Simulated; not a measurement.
Reactions of C2H9BSSi (`BC(C)[SiH2]S`).

Program: an electronic-structure code. Geometries: PBE0-D4/def2-TZVP. ΔE: electronic, gas phase. CCSD(T)/CBS is the MP2 limit (def2-TZVPP, def2-QZVPP) plus CCSD(T) − MP2 in def2-TZVPP, frozen cores. This one scheme is used for every species, atoms too. No spin–orbit coupling; open shells (•) take unrestricted orbitals. Spin–orbit coupling would lower the free atoms: a little for B, C, S, Si. For Ga, Se, Ti outer-core shells are correlated without core-valence functions, so the limit isn't a true one: a few kJ/mol of doubt a bond, and 10 to 20 or more in all where bonds break to atoms. Scalar relativity is left out up to krypton. One conformer a species, not always the lowest.

Question: Order these by ΔE at CCSD(T)/CBS, lowest first. (Best estimate.)
A. `BC(C)[SiH2]S` + `[SH][GaH][Cl]` → `B[S][GaH][Cl]` + `CC[SiH2]S`
B. `BC(C)[SiH2]S` + `N[SiH3]` → `B[SiH2]N` + `CC[SiH2]S`
C. `BC(C)[SiH2]S` → `[CH2]` (triplet) + `BC[SiH2]S`
D. `BC(C)[SiH2]S` + `[OH][Ti]([F])([F])[SeH]` → `C[Se][Ti]([OH])([F])[F]` + `BC[SiH2]S`
E. `BC(C)[SiH2]S` + `N#CO` → `BOC#N` + `CC[SiH2]S`
F. `BC(C)[SiH2]S` + H₂ → `BC[SiH2]S` + CH₄
G. `BC(C)[SiH2]S` → B• + 2 C• + 9 H• + S• + Si•
H. `BC(C)[SiH2]S` + `[AlH2][SH]` → `[CH3][AlH][SH]` + `BC[SiH2]S`

Answer: E (-111.1 kJ/mol), F (-80.6 kJ/mol), A (-71.9 kJ/mol), H (-59.5 kJ/mol), D (-9.6 kJ/mol), B (+39.9 kJ/mol), C (+422.5 kJ/mol), G (+4921.4 kJ/mol).

Largest T1 diagnostic: 0.023, for `[OH][Ti]([F])([F])[SeH]`.

Wall times of runs on species here (2 to 14 atoms): PBE0-D4/def2-TZVPP single point (16 runs), 0.05 to 6 s each on 2 to 4 threads, plus one NVIDIA H100 GPU for one of the runs; PBE0-D4/def2-TZVP vibrational analysis (14 runs), 0.15 s to 3.4 min each on 2 to 4 threads. They ran on various AMD EPYC, Arm Neoverse and Intel Xeon processors (where recorded). Some hosts and some GPUs were shared, and the program was a development build.
